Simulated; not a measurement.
## A basis-limit estimate, worked out

The pair of F⁻ (SMILES [F-], atom 1) and C₃H₃N (SMILES C=CC#N, atoms 2–8), both closed shells, in one local arrangement (a lower one may exist), relaxed at PBE0-D4/def2-TZVPD:

```tsv
atom	x (Å)	y (Å)	z (Å)
F1	-0.2953	0.8463	-2.9378
C2	0.4698	0.1173	-0.5212
C3	-0.4304	-0.0984	0.4456
C4	-0.0935	-0.4930	1.7707
N5	0.1644	-0.8138	2.8516
H6	1.5208	-0.0214	-0.2638
H7	0.1569	0.4393	-1.5938
H8	-1.4928	0.0239	0.2487
```

Both fragments are computed in the basis of the whole pair.

Program: an electronic-structure code. Basis: def2-TZVPPD and def2-QZVPPD. Cores are frozen in the correlated methods.

Energies in eV:

| quantity | pair | first fragment | second fragment |
| --- | --- | --- | --- |
| Hartree–Fock, triple zeta (X = 3) | -7328.65273 | -2706.33246 | -4621.18476 |
| Hartree–Fock, quadruple zeta (X = 4) | -7328.93017 | -2706.42200 | -4621.36655 |
| MP2 correlation, X = 3 | -25.73866 | -7.85639 | -17.91392 |
| MP2 correlation, X = 4 | -27.51807 | -8.50963 | -19.01144 |
| CCSD(T) correlation, X = 3 | -27.26947 | -7.96305 | -19.31654 |

Question: Work out the interaction energy at the basis limit: extrapolate Hartree–Fock as E(X) = E∞ + A exp(−7.88 √X) and the MP2 correlation as E(X) = E∞ + B X^−2.97 (the exponents that Neese and Valeev fitted for def2-TZVPP and QZVPP, reused here for the diffuse sets), then add CCSD(T) − MP2 in triple zeta.

Answer: Each step is linear, so take the differences first (pair − first fragment − second fragment): Hartree–Fock -1.13551 (X = 3) and -1.14162 (X = 4); MP2 correlation 0.03165 and 0.00300; CCSD(T) correlation 0.01012.
Two points give E∞ = E(4) + w [E(4) − E(3)], with w = 1/(exp(7.88 (2 − √3)) − 1) = 0.1377 for Hartree–Fock and w = 1/((4/3)^2.97 − 1) = 0.7407 for the correlation.
Hartree–Fock: -1.14162 + 0.1377 × (-0.00611) = -1.1425 eV.
MP2 correlation: 0.00300 + 0.7407 × (-0.02865) = -0.0182 eV.
CCSD(T) − MP2: 0.01012 − 0.03165 = -0.0215 eV.
Sum: -1.1425 + (-0.0182) + (-0.0215) = -1.1822 eV, or -27.26 kcal/mol. Plain CCSD(T) in triple zeta gives -1.1254 eV, so the larger basis shifts the result by -0.0568 eV.

The T1 diagnostic stays at or below 0.023. The restricted Hartree–Fock reference is unstable towards an unrestricted one at one or more of these structures.

For scale, one of the runs: CCSD(T)/def2-TZVPPD, 239 basis functions, launched by `dft run in.yaml --threads 4 --pin off --events-out ev --progress --plain --max-ram 9574MiB`. The run took 120 s on 4 CPU threads of an Arm Neoverse V2 (shared host), with 4.9 GiB of host memory at its peak.
